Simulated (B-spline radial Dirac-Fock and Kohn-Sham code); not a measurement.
**How the binding energies of Po⁶⁷⁺ add up**

System: the Po⁶⁷⁺ ion, configuration [Ne] 3s2 3p5; nuclear rms radius 5.5628 fm (A = 209).

Input of the calculation (task.json; shells as n, l, electrons):

```json
{"items": [{
  "Z": 84,
  "q": 67,
  "cfg": [[1, 0, 2], [2, 0, 2], [2, 1, 6], [3, 0, 2], [3, 1, 5]],
  "A": 209,
  "rrms": 5.5628,
  "do": ["binding"]
}]}
```

Launch: `python xray_run.py task.json out`

These are calculated numbers from a radial finite-basis atomic code; the model is relaxed Dirac-Fock hole states (ΔSCF) with Breit and QED corrections and a finite nucleus. Correlation energy is missing from these numbers. Energies are counted from the vacuum level. Not every subshell is listed.

All terms are in eV, carry their sign (relaxation lowers the binding energy) and add up to the binding energy; ⟨r⟩ is the mean radius of the orbital in the initial state.

```
subshell  −ε (Koopmans)  relaxation    Breit      QED  binding energy  ⟨r⟩ (bohr)
       K        99330.4      -36.47  -351.66  -186.19         98756.1       0.016
      L1        22462.0       -7.89   -41.86   -29.83         22382.4       0.064
      L2        21820.4      -10.74   -66.92    -1.41         21741.3       0.052
      M1         8871.8       -0.96   -10.03    -8.07          8852.8       0.157
    M2,3         8182.4       -1.04   -11.37    -1.08          8168.9       0.161
```

For the deepest level, K (1s), the Breit terms make up -0.356 % of the binding energy, QED -0.189 % and orbital relaxation -0.037 %.

Going to the tabulated ground configuration of the next ion removes an electron from M2,3 (3p), computed at 8168.9 eV. NIST lists 7950 ± 40 eV as the ionisation energy of this species (theoretical), -218.94 eV from the computed value. Where a p, d or f shell is open in either ion the computed value averages over both j values and all terms, while the table refers to the lowest levels; that difference holds spin-orbit splitting (largest in heavy or highly charged ions), term energies where several electrons share open shells, and correlation, and it can reach 10 % or more.
